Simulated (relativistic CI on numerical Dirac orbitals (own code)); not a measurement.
Calculated at this level of theory: Dirac-Coulomb-Breit CI, KLI orbitals optimised for each configuration, QED by a radiative potential, unscaled Slater integrals (own radial code, finite nucleus).

Configuration list (outside the closed core [Ne]): 3s, 3p, 3d, 4s, 4p, 4d, 4f, 5s, 5p, 5d, 5f, 5g, 6s, 6p, 6d, 7s, 7p. Levels of other configurations are missing.

At this charge energies of transitions that change n are usually good to better than 1 %, and those within a shell (Δn = 0) to a few per cent.

Outline of the computed level scheme of Sg XCVI. Lowest level of each configuration: 3s 2S_1/2 at 0.0 eV; 3p 2P°_1/2 at 287.9 eV; 3d 2D_3/2 at 2841.5 eV; 4s 2S_1/2 at 8156.3 eV; 4p 2P°_1/2 at 8272.4 eV; 4d 2D_3/2 at 9305.3 eV; 4f 2F°_5/2 at 9545.3 eV; 5s 2S_1/2 at 11724.6 eV; 5p 2P°_1/2 at 11781.8 eV.

Some strong electric-dipole decays among the lowest 15 levels: 4f 2F°_7/2 → 3d 2D_5/2 (1.2e+15 s⁻¹); 4f 2F°_5/2 → 3d 2D_3/2 (1.2e+15 s⁻¹); 4d 2D_5/2 → 3p 2P°_3/2 (5.8e+14 s⁻¹); 4p 2P°_1/2 → 3s 2S_1/2 (4.1e+14 s⁻¹); 4s 2S_1/2 → 3p 2P°_3/2 (3.7e+14 s⁻¹); 4d 2D_3/2 → 3p 2P°_1/2 (3.5e+14 s⁻¹); 5p 2P°_1/2 → 3s 2S_1/2 (2.1e+14 s⁻¹); 5s 2S_1/2 → 3p 2P°_3/2 (1.6e+14 s⁻¹).

The calculation behind this took 0.69 s (wall time) on one thread (processor not recorded).
